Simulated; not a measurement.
Basis-set extrapolation for `[SiH3]CC([SiH3])Cl` (PBE0-D4/def2-TZVP geometry, frozen core). Multiplicity 1, RHF reference.

```csv
,def2-TZVPP,def2-QZVPP
HF,-1118.394859,-1118.429453
MP2 correlation,-0.798181,-0.858332
CCSD(T) correlation,-0.908857,not run
```

Energies in hartree. Use E(X) = E(∞) + A·exp(−7.88·√X) for Hartree–Fock and E(X) = E(∞) + B·X^(−2.97) for correlation, with X = 3 and 4, and add CCSD(T) minus MP2 of the smaller set to the MP2 limit.

Problem. What is the CCSD(T) energy at the basis-set limit?

Solution. HF limit: -1118.429453 + (-0.034594) × 0.13774 = -1118.43422. MP2 limit: -0.858332 + (-0.060151) × 0.74074 = -0.90289. Higher-order term: -0.908857 − (-0.798181) = -0.11068. Total: -1119.44779 hartree, 378.3 kJ/mol below CCSD(T)/def2-TZVPP.

Wall-clock time of a run on this molecule: PBE0-D4/def2-TZVP relaxation, 20 s. It ran on one NVIDIA H100 GPU, with 2 threads of AMD EPYC 7R13. Shared host and GPU; development build.
